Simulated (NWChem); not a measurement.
# CH6BF2N; SMILES of its parts CB(F)F.N

```xyz
11

B      0.1670    -0.1078     0.0000
F      0.8696     0.2146     1.1491
F      0.8696     0.2146    -1.1491
C     -0.5299    -1.5457     0.0000
H      0.2529    -2.3214     0.0000
H     -1.1523    -1.7250    -0.8928
H     -1.1523    -1.7250     0.8928
N     -1.0456     1.0688     0.0000
H     -1.6339     0.9952    -0.8300
H     -0.5973     1.9869     0.0000
H     -1.6339     0.9952     0.8300
```
Atoms are numbered in this order, from 1.

All runs: NWChem. Geometry: optimised at PBE0/def2-SVP. Atomic charges in e: unrestrained fits to the electrostatic potential beside Mulliken populations; buried atoms are poorly determined by the fit.

Problem. Predict the results for B3LYP/def2-SVP. Quantities: ESP B1; Mulliken B1; ESP F2; Mulliken F2; ESP F3; Mulliken F3; ESP C4; Mulliken C4; ESP N8; Mulliken N8; relative RMS misfit of the potential (%).

Solution. 
```json
{
 "ESP B1": "0.74",
 "Mulliken B1": "0.07",
 "ESP F2": "-0.43",
 "Mulliken F2": "-0.20",
 "ESP F3": "-0.43",
 "Mulliken F3": "-0.20",
 "ESP C4": "-0.39",
 "Mulliken C4": "-0.10",
 "ESP N8": "-0.37",
 "Mulliken N8": "-0.02",
 "relative RMS misfit of the potential (%)": "10"
}
```
